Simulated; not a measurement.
Results of a calculation; reference values are marked as such.
Question: These are the eigenvalues of the occupied orbitals of an atom or ion with whole-number occupations (hartree). Code: a radial shooting solver on a logarithmic mesh with Libxc functionals. Model: scalar-relativistic Kohn-Sham, LDA (Slater exchange, Perdew-Wang correlation), spin-polarised, spherical densities, finite nucleus; Fermi nuclear charge, rms radius of each element as measured or else 0.836 A^(1/3) + 0.57 fm.

1s down: -4257.026
1s up: -4257.026
2s up: -796.2755
2s down: -796.2750
2p up: -662.3963
2p down: -662.3959
3s up: -201.1869
3s down: -201.1757
3p up: -163.9998
3p down: -163.9882
3d up: -131.5514
3d down: -131.5422
4s up: -51.36925
4s down: -51.36075
4p up: -39.21089
4p down: -39.20307
4d up: -26.92703
4d down: -26.91853
4f up: -13.89708
4f down: -13.88504
5s up: -11.58853
5s down: -11.54850
5p up: -7.82451
5p down: -7.77256
5d up: -3.86368
5d down: -3.79853
6s up: -2.04228
6s down: -1.96958
6p up: -1.15420
6p down: -1.09493
5f up: -0.39690
6f up: -0.09473

Which element is it, and in what charge state? The configuration may be excited. Open shells, if any, are filled with parallel spins first.

Answer: Z = 92, uranium, charge +1: U+ in [Rn] 5f4 6f1. The list shows which subshells hold electrons but not how many an open one holds; the 1s level, -4257 hartree, gives Z - s = 92.3 by -(Z - s)^2/2, which with screening and relativity narrows Z to a few neighbours, and the depths of the outer levels then fix element, charge and occupations together.

The calculation behind this took 0.35 s of wall time on one thread (processor not recorded).
